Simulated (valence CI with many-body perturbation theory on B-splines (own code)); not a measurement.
# Hyperfine factors and g values of Cm³³⁺

Calculated by valence CI with perturbative core correlation (CI+MBPT): three valence electrons over a frozen Dirac-Fock core [Kr] 4d10 4f14, radial functions for each j: 11 s, 11 p, 10 d, 8 f, 5 g, 2 h, with the one-electron correlation potential Σ1, the two-electron term Σ2, the three-electron term Σ3, Breit, model QED; selected CI, second order for the rest, scaled by the run's own slope (own B-spline code, finite nucleus).

The last digits are not significant, and no measured levels were compared; by estimate large intervals hold to a few tenths of a per cent, small ones and those within an open d or f shell to about a per cent. The list stops below the first excitations out of the core.

A/g_I is the dipole constant over the nuclear g factor μ/I (μ in nuclear magnetons, uniformly magnetised nucleus), B/Q the quadrupole constant per barn. Both hold the static response of the core; the bare values leave it out. Large factors of s and p1/2 electrons are usually good to 5 to 10 %; those of open d and f shells near neutrality can be off by tens of per cent, and small factors of p3/2, d and f electrons come from cancelling terms and can be off by a factor of two or in sign, in half-filled shells by more. B is blank for J = 1/2, where it vanishes, and for nearly pure S terms. Energies count from the lowest level.

Levels are named by their leading jj configuration (3d3/2^4 stands for four electrons in 3d with j = 3/2), which in mixed levels can hold well under half, so a name can repeat and another be missing. Letters in brackets count levels of one name in rising energy.

```tsv
Level	E (eV)	g	A/g_I (MHz)	A/g_I bare	B/Q (MHz/b)	B/Q bare
(5s^2 5p1/2) J=1/2	0.00	0.661	624000	600000		
(5s 5p1/2^2) J=1/2	75.65	2.130	1780000	1710000		
(5s^2 5p3/2) J=3/2	95.43	1.331	38700	35600	88200	83800
(5s 5p1/2 5p3/2) J=3/2 [a]	162.07	1.646	380000	363000	72300	68600
(5s 5p1/2 5p3/2) J=5/2	167.81	1.350	506000	485000	65600	62200
(5s 5p1/2 5p3/2) J=3/2 [b]	175.19	1.002	12900	11200	53300	50700
(5s 5p1/2 5p3/2) J=1/2	176.00	1.265	-710000	-685000
```

Run time: the run behind this took 1.7 min (wall time) on one thread of Arm Neoverse V1. The host was shared with other jobs, which can slow a run.
